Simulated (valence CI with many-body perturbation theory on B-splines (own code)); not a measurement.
# Og¹⁰²⁺: electric-dipole lines

Calculated by valence CI with perturbative core correlation (CI+MBPT): six valence electrons over a frozen Dirac-Fock core [Ne], radial functions for each j: 9 s, 9 p, 8 d, 6 f, 3 g, 1 h, with the one-electron correlation potential Σ1 (screened to all orders), the two-electron term Σ2, the three-electron term Σ3, Breit, model QED; selected single and double excitations, second order for the rest, scaled by the run's own slope (own B-spline code, finite nucleus).

The last digits are not significant, and no measured levels were compared; by estimate large intervals hold to a few tenths of a per cent, small ones and those within an open d or f shell to about a per cent. Among the levels kept, up to 1800 cm⁻¹ of a level comes from second order outside the variational space, and about a tenth of that is noise between levels of different J, which matters for small intervals. The start configuration was taken from a lighter ion of the sequence.

Lines 1 to 50 of 195 in falling wavelength, among levels below 40408 × 10³ cm⁻¹, chosen from the strongest by gf and those to the six lowest levels. Wavelengths and rates use the calculated energies. Electric multipoles are in the length gauge with retardation, E1 and E2 with the static RPA response of the core. Weak lines are less certain than strong ones. Lines between different terms over intervals too small for the method are left out, as are lines whose strength nearly cancels. The highest levels of a list are the least certain.

Levels are named by their leading jj configuration (3d3/2^4 stands for four electrons in 3d with j = 3/2), which in mixed levels can hold well under half, so a name can repeat and another be missing. Letters in brackets count levels of one name in rising energy.

```
λ vac (nm)                               Upper                               Lower   A (s⁻¹)  log gf  Branch %
     5.263  (3s 3p1/2^2 3p3/2^2 3d3/2) J=2 [a]  (3s^2 3p1/2 3p3/2^2 3d3/2) J=1 [b]  1.03e+09   -2.67       0.0
     4.965  (3s 3p1/2^2 3p3/2^2 3d3/2) J=2 [a]  (3s^2 3p1/2 3p3/2^2 3d3/2) J=2 [c]  1.21e+09   -2.65       0.0
     4.650  (3s 3p1/2^2 3p3/2^2 3d3/2) J=1 [b]  (3s^2 3p1/2 3p3/2^2 3d3/2) J=1 [c]  2.69e+09   -2.58       0.0
     4.649  (3s 3p1/2^2 3p3/2^2 3d3/2) J=3 [a]  (3s^2 3p1/2 3p3/2^2 3d3/2) J=2 [c]  7.26e+09   -1.78       0.0
     4.441  (3s 3p1/2^2 3p3/2^2 3d3/2) J=2 [b]  (3s^2 3p1/2 3p3/2^2 3d3/2) J=1 [c]  2.04e+09   -2.52       0.0
     4.361  (3s 3p1/2^2 3p3/2^2 3d3/2) J=3 [a]  (3s^2 3p1/2 3p3/2^2 3d3/2) J=3 [b]  1.41e+09   -2.55       0.0
     4.290  (3s 3p1/2^2 3p3/2^2 3d3/2) J=1 [b]  (3s^2 3p1/2 3p3/2^2 3d3/2) J=1 [b]  3.59e+09   -2.53       0.0
     4.273      (3s 3p1/2^2 3p3/2^2 3d3/2) J=4  (3s^2 3p1/2 3p3/2^2 3d3/2) J=3 [b]  1.86e+10   -1.34       0.0
     4.150  (3s 3p1/2^2 3p3/2^2 3d3/2) J=2 [c]  (3s^2 3p1/2 3p3/2^2 3d3/2) J=1 [c]  9.89e+09   -1.89       0.0
     4.010      (3s 3p1/2^2 3p3/2^2 3d3/2) J=0  (3s^2 3p1/2 3p3/2^2 3d3/2) J=1 [b]  1.45e+10   -2.46       0.0
     3.961  (3s 3p1/2^2 3p3/2^2 3d3/2) J=1 [c]  (3s^2 3p1/2 3p3/2^2 3d3/2) J=1 [b]  3.53e+09   -2.60       0.0
     3.928  (3s 3p1/2^2 3p3/2^2 3d3/2) J=2 [b]  (3s^2 3p1/2 3p3/2^2 3d3/2) J=2 [c]  2.46e+09   -2.55       0.0
     3.918  (3s 3p1/2^2 3p3/2^2 3d3/2) J=3 [a]  (3s^2 3p1/2 3p3/2^2 3d3/2) J=2 [b]  1.24e+09   -2.70       0.0
     3.861  (3s 3p1/2^2 3p3/2^2 3d3/2) J=2 [c]  (3s^2 3p1/2 3p3/2^2 3d3/2) J=1 [b]  1.32e+10   -1.83       0.0
     3.823  (3s 3p1/2^2 3p3/2^2 3d3/2) J=3 [b]  (3s^2 3p1/2 3p3/2^2 3d3/2) J=2 [c]  2.36e+09   -2.44       0.0
     3.790  (3s 3p1/2^2 3p3/2^2 3d3/2) J=1 [c]  (3s^2 3p1/2 3p3/2^2 3d3/2) J=2 [c]  4.42e+09   -2.54       0.0
     3.720  (3s 3p1/2^2 3p3/2^2 3d3/2) J=2 [b]  (3s^2 3p1/2 3p3/2^2 3d3/2) J=3 [b]  3.75e+09   -2.41       0.0
     3.698  (3s 3p1/2^2 3p3/2^2 3d3/2) J=2 [c]  (3s^2 3p1/2 3p3/2^2 3d3/2) J=2 [c]  8.34e+09   -2.07       0.0
     3.663  (3s 3p1/2^2 3p3/2^2 3d3/2) J=2 [a]  (3s^2 3p1/2 3p3/2^2 3d3/2) J=3 [a]  6.93e+09   -2.16       0.0
     3.626  (3s 3p1/2^2 3p3/2^2 3d3/2) J=2 [a]  (3s^2 3p1/2 3p3/2^2 3d3/2) J=1 [a]  4.42e+09   -2.36       0.0
     3.626  (3s 3p1/2^2 3p3/2^2 3d3/2) J=3 [b]  (3s^2 3p1/2 3p3/2^2 3d3/2) J=3 [b]  1.41e+10   -1.71       0.0
     3.608            (3s 3p1/2^2 3p3/2^3) J=2            (3s^2 3p1/2 3p3/2^3) J=2  2.96e+10   -1.54       0.0
     3.603  (3s^2 3p1/2 3p3/2 3d3/2^2) J=2 [a]  (3s^2 3p1/2 3p3/2^2 3d3/2) J=1 [c]  1.39e+10   -1.87       0.0
     3.565  (3s 3p1/2^2 3p3/2^2 3d3/2) J=3 [a]      (3s^2 3p1/2 3p3/2^2 3d3/2) J=4  5.62e+09   -2.12       0.0
     3.563  (3s 3p1/2^2 3p3/2^2 3d3/2) J=1 [a]  (3s^2 3p1/2 3p3/2^2 3d3/2) J=1 [a]  2.84e+10   -1.79       0.1
     3.542  (3s 3p1/2^2 3p3/2^2 3d3/2) J=2 [a]  (3s^2 3p1/2 3p3/2^2 3d3/2) J=2 [a]  3.37e+10   -1.50       0.1
     3.520  (3s 3p1/2^2 3p3/2^2 3d3/2) J=1 [a]      (3s^2 3p1/2 3p3/2^2 3d3/2) J=0  1.57e+10   -2.06       0.0
     3.513  (3s 3p1/2^2 3p3/2^2 3d3/2) J=1 [b]  (3s^2 3p1/2 3p3/2^2 3d3/2) J=2 [b]  1.34e+10   -2.13       0.0
     3.507      (3s 3p1/2^2 3p3/2^2 3d3/2) J=4      (3s^2 3p1/2 3p3/2^2 3d3/2) J=4  3.40e+10   -1.25       0.1
     3.488  (3s 3p1/2^2 3p3/2^2 3d3/2) J=3 [a]  (3s^2 3p1/2 3p3/2^2 3d3/2) J=3 [a]  3.61e+10   -1.34       0.1
     3.481  (3s 3p1/2^2 3p3/2^2 3d3/2) J=1 [a]  (3s^2 3p1/2 3p3/2^2 3d3/2) J=2 [a]  1.92e+10   -1.98       0.0
     3.480            (3s 3p1/2^2 3p3/2^3) J=2            (3s^2 3p1/2 3p3/2^3) J=1  4.67e+10   -1.37       0.0
     3.432  (3s^2 3p1/2 3p3/2 3d3/2^2) J=1 [a]  (3s^2 3p1/2 3p3/2^2 3d3/2) J=1 [b]  2.01e+10   -1.97       0.0
     3.432      (3s 3p1/2^2 3p3/2^2 3d3/2) J=4  (3s^2 3p1/2 3p3/2^2 3d3/2) J=3 [a]  1.65e+10   -1.58       0.0
     3.393  (3s 3p1/2^2 3p3/2^2 3d3/2) J=2 [b]  (3s^2 3p1/2 3p3/2^2 3d3/2) J=2 [b]  1.22e+10   -1.98       0.0
     3.381      (3s^2 3p1/2 3p3/2 3d3/2^2) J=3  (3s^2 3p1/2 3p3/2^2 3d3/2) J=2 [c]  2.38e+09   -2.54       0.0
     3.378  (3s 3p1/2^2 3p3/2^2 3d3/2) J=3 [a]  (3s^2 3p1/2 3p3/2^2 3d3/2) J=2 [a]  2.38e+10   -1.54       0.0
     3.314  (3s 3p1/2^2 3p3/2^2 3d3/2) J=3 [b]  (3s^2 3p1/2 3p3/2^2 3d3/2) J=2 [b]  3.78e+09   -2.36       0.0
     3.313  (3s 3p1/2^2 3p3/2^2 3d3/2) J=2 [a]            (3s 3p1/2^2 3p3/2^3) J=1  3.73e+10   -1.51       0.1
     3.303  (3s^2 3p1/2 3p3/2 3d3/2^2) J=1 [a]  (3s^2 3p1/2 3p3/2^2 3d3/2) J=2 [c]  1.16e+10   -2.25       0.0
     3.301            (3s 3p1/2^2 3p3/2^3) J=1            (3s^2 3p1/2 3p3/2^3) J=2  5.67e+10   -1.56       0.1
     3.289  (3s 3p1/2^2 3p3/2^2 3d3/2) J=1 [c]  (3s^2 3p1/2 3p3/2^2 3d3/2) J=2 [b]  8.38e+10   -1.39       0.1
     3.260  (3s 3p1/2^2 3p3/2^2 3d3/2) J=1 [a]            (3s 3p1/2^2 3p3/2^3) J=1  4.57e+09   -2.66       0.0
     3.258  (3s^2 3p1/2 3p3/2 3d3/2^2) J=2 [a]  (3s^2 3p1/2 3p3/2^2 3d3/2) J=2 [c]  2.70e+10   -1.67       0.0
     3.225      (3s^2 3p1/2 3p3/2 3d3/2^2) J=3  (3s^2 3p1/2 3p3/2^2 3d3/2) J=3 [b]  1.70e+10   -1.73       0.0
     3.220  (3s 3p1/2^2 3p3/2^2 3d3/2) J=2 [c]  (3s^2 3p1/2 3p3/2^2 3d3/2) J=2 [b]  5.29e+10   -1.39       0.0
     3.211      (3s^2 3p1/2 3p3/2 3d3/2^2) J=4  (3s^2 3p1/2 3p3/2^2 3d3/2) J=3 [b]  9.58e+09   -1.88       0.0
     3.194            (3s 3p1/2^2 3p3/2^3) J=1            (3s^2 3p1/2 3p3/2^3) J=1  2.51e+10   -1.94       0.0
     3.136  (3s 3p1/2^2 3p3/2^2 3d3/2) J=1 [b]  (3s^2 3p1/2 3p3/2^2 3d3/2) J=1 [a]  2.38e+10   -1.98       0.0
     3.114  (3s^2 3p1/2 3p3/2 3d3/2^2) J=2 [a]  (3s^2 3p1/2 3p3/2^2 3d3/2) J=3 [b]  1.40e+10   -1.99       0.0
```

Timing: the run behind this took 8.4 min of wall time on one thread of Intel Xeon at 2.3 GHz. The host was shared with other jobs, which can slow a run.
